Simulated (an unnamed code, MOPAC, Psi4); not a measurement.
Species: C$_{3}$H$_{7}$F, charge 0, multiplicity 1. SMILES: CCCF
Geometry: optimised at B3LYP-D3(BJ)/def2-TZVP (unnamed code).

Quantity: vertical ionisation energy to the doublet, in eV. Set-up: each state is the SCF solution reached for its charge and spin; spin-orbit terms left out; dispersion terms only where a functional's name holds one; 6-31G* and kin with 6d, 5d where marked; non-relativistic; PM7 with its own dispersion and hydrogen-bond terms; UHF or UKS for open shells; 6-311+G** with 5d. First-principles rows: single points at B3LYP-D3(BJ) geometries (unnamed code). Semi-empirical rows: differences of heats of formation at the shared geometry for vertical values.

| level | program | vertical ionisation energy to the doublet (eV) |
|---|---|---|
| PM6 | MOPAC | 11.66 |
| PM7 | MOPAC | 11.72 |
| B3LYP/STO-3G | unnamed code | 9.08 |
| B3LYP/6-31G* | unnamed code | 11.38 |
| B3LYP/6-311+G** | unnamed code | 11.67 |
| wB97X-D/6-31G* | Psi4 | 11.71 |
| B3LYP/def2-TZVPD | unnamed code | 11.63 |
| PBE0/def2-TZVPD | unnamed code | 11.62 |
| wB97M-V/def2-TZVPD | unnamed code | 11.88 |

No value to compare with is used here. The 6 habitual levels span 9.08 (B3LYP/STO-3G) to 11.72 eV (PM7); PBE0/def2-TZVPD gives 11.62.

The levels are drawn from those run, B3LYP/6-31G* more often than the rest, none by its result; left out are runs that failed, that the program found above a lower state of the same kind, or whose <S^2> lies over 0.5 above the pure value.
